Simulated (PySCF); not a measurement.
C₃H₅O₃ (SMILES [OH+]=C1OCCO1), charge +1, singlet, geometry from GFN2-xTB.

Input for PySCF:
```python
from pyscf import gto, scf, mcscf, mrpt
import numpy

mol = gto.Mole()
mol.atom = '''
    O     1.957485   -0.266947    0.262411
    C     0.711574   -0.095868    0.094901
    O    -0.117248   -1.014314    0.415084
    C    -1.454509   -0.564324    0.123915
    C    -1.225767    0.849826   -0.449764
    O     0.209534    0.984258   -0.395408
    H     2.544457    0.469558   -0.000328
    H    -2.027077   -0.579096    1.054989
    H    -1.900640   -1.265380   -0.586323
    H    -1.538101    0.963251   -1.490760
    H    -1.664603    1.649892    0.151407
'''
mol.basis = 'sto-3g'
mol.charge = 1
mol.spin = 0
mol.verbose = 4
mol.build()

mf = scf.RHF(mol)
mf.kernel()
mc = mcscf.CASCI(mf, 5, 6)
mc.fix_spin_(ss=0.0)
mc.kernel()
occ = numpy.linalg.eigvalsh(mc.fcisolver.make_rdm1(mc.ci, mc.ncas, mc.nelecas))[::-1]
ss = mc.fcisolver.spin_square(mc.ci, mc.ncas, mc.nelecas)[0]
print('natural occupations', occ.round(4), ' <S^2>', round(ss, 4))
e2 = mrpt.NEVPT(mc).kernel()
print('E(NEVPT2) = %.10f' % (mc.e_tot + e2))
```

**Question.** What does this run give for the nuclear repulsion energy, NEVPT2 correction, total energy, SCF-reference HOMO energy, SCF-reference Mulliken (on the basis functions themselves) charges in atom order, natural occupations of the active orbitals?

**Answer.** 
```
Item                                                                                                                                                                              Result
--------------------------------------------------------------------------------  ------------------------------------------------------------------------------------------------------
nuclear repulsion energy                                                                                                                                                     258.8508 Eh
NEVPT2 correction                                                                                                                                                             -0.2791 Eh
total energy                                                                                                                                                                -336.7828 Eh
SCF-reference HOMO energy                                                                                                                                                      -17.26 eV
SCF-reference Mulliken (on the basis functions themselves) charges in atom order  O1 -0.22, C2 0.62, O3 -0.17, C4 0.02, C5 0.01, O6 -0.19, H7 0.36, H8 0.15, H9 0.15, H10 0.15, H11 0.15
natural occupations of the active orbitals                                                                                                                  2.00, 2.00, 1.99, 0.02, 0.00
```
